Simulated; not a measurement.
Relaxation of C2H10Si2 (14 atoms, charge 0, multiplicity 1), to a largest force component of 0.03 eV/Å in at most 50 steps.

These are results of RKS PBE/6-31G*, not measurements.

```xyz
14
Properties=species:S:1:pos:R:3:forces:R:3
Si -1.235 0.135 0.439 0.07 -0.02 0.00
Si 1.612 -0.123 2.317 0.16 0.16 0.59
H 0.765 -0.962 3.217 0.00 -0.01 -0.03
H 3.063 -0.460 2.541 -0.06 0.02 -0.02
H 1.400 1.335 2.596 -0.01 -0.06 -0.04
H 1.322 -0.416 0.898 -0.17 -0.08 -0.52
C -0.928 1.518 -0.866 0.05 0.00 -0.03
H -1.908 1.681 -1.366 0.01 0.00 0.00
H -0.649 2.484 -0.411 -0.01 -0.02 0.00
H -0.205 1.266 -1.664 -0.03 0.01 0.03
C -1.105 -1.388 -0.739 0.01 0.00 -0.02
H -1.126 -2.353 -0.207 -0.01 0.01 -0.01
H -1.987 -1.362 -1.414 0.00 -0.01 0.01
H -0.215 -1.356 -1.396 -0.03 -0.01 0.02
```

Problem. Where does it end, and by what steps?

Solution. The forces met the threshold. The force dipped under the threshold on the way, but the program's further checks kept it going. After 20 steps the energy has fallen by 2.302 eV; H6 moved furthest, 1.77 Å. Parted: Si2–H6. Joined: Si1–Si2, Si1–H6.

```
step  energy less start (eV)  largest force component (eV/Å)  accepted
   0                  0.0000                           0.593       yes
   1                 -0.0245                           0.295       yes
   2                 -0.0616                           0.226       yes
   3                 -0.1044                           0.224       yes
   4                 -0.1475                           0.182       yes
   5                 -0.1501                           0.935       yes
   6                 -0.2183                           0.346       yes
   7                 -0.3755                           0.788       yes
   8                 -0.7228                           1.203       yes
   9                 -1.1250                           1.244       yes
  10                 -1.5022                           0.680       yes
  11                 -1.8047                           0.638       yes
  12                 -2.0325                           0.545       yes
  13                 -2.1969                           0.434       yes
  14                 -2.2738                           0.109       yes
  15                 -2.2955                           0.076       yes
  16                 -2.2748                           0.246        no
  17                 -2.3007                           0.010       yes
  18                 -2.3013                           0.041       yes
  19                 -2.2981                           0.266        no
  20                 -2.3015                           0.002       yes
```

```xyz
14
Properties=species:S:1:pos:R:3
Si 0.298 -0.073 -0.123
Si 0.762 0.016 2.197
H 0.038 -1.070 2.946
H 2.228 -0.143 2.494
H 0.328 1.327 2.796
H 1.605 -0.279 -0.847
C -0.467 1.566 -0.710
H -1.421 1.765 -0.193
H 0.208 2.415 -0.511
H -0.666 1.536 -1.796
C -0.849 -1.538 -0.515
H -0.396 -2.493 -0.203
H -1.815 -1.435 0.008
H -1.052 -1.595 -1.599
```

Run time: 77 s on 2 threads of Intel(R) Xeon(R) Processor @ 2.50GHz (Skylake/Cascade Lake) (shared host), peak memory 0.15 GiB.
